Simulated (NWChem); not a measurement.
Species: CH4AlCl3O; SMILES of its parts CO.[Cl][Al]([Cl])[Cl]

```xyz
10

Al    -0.0088     0.2061    -0.1999
Cl     1.9521    -0.4318    -0.6816
Cl    -0.1978     2.1554     0.6157
Cl    -1.5433    -0.5363    -1.4404
C      0.0242    -2.0678     1.7572
O     -0.3117    -0.7042     1.4752
H      1.1144    -2.1909     1.8169
H     -0.3725    -2.6632     0.9263
H     -0.4645    -2.3750     2.6907
H     -0.1821    -0.1093     2.2288
```
Atoms are numbered in this order, from 1.

Results from NWChem. Coordinates come from a PBE0/def2-SVP optimisation. Vzz is the largest principal value of the second derivative of the potential at the nucleus (NWChem prints the opposite sign); η is the asymmetry. Non-relativistic.

For level CAM-B3LYP/def2-TZVP:

```
Quantity        Value
--------------  -----
Vzz Al1 (a.u.)  0.433
Vzz Cl2 (a.u.)  1.373
Vzz Cl3 (a.u.)  1.347
Vzz Cl4 (a.u.)  1.412
```

Estimate the same quantities for level B3LYP/def2-SVP.

The vzz Al1 (a.u.) comes out as 0.375, the vzz Cl2 (a.u.) is 1.271 and the vzz Cl3 (a.u.) comes out as 1.255. The vzz Cl4 (a.u.) is 1.304.
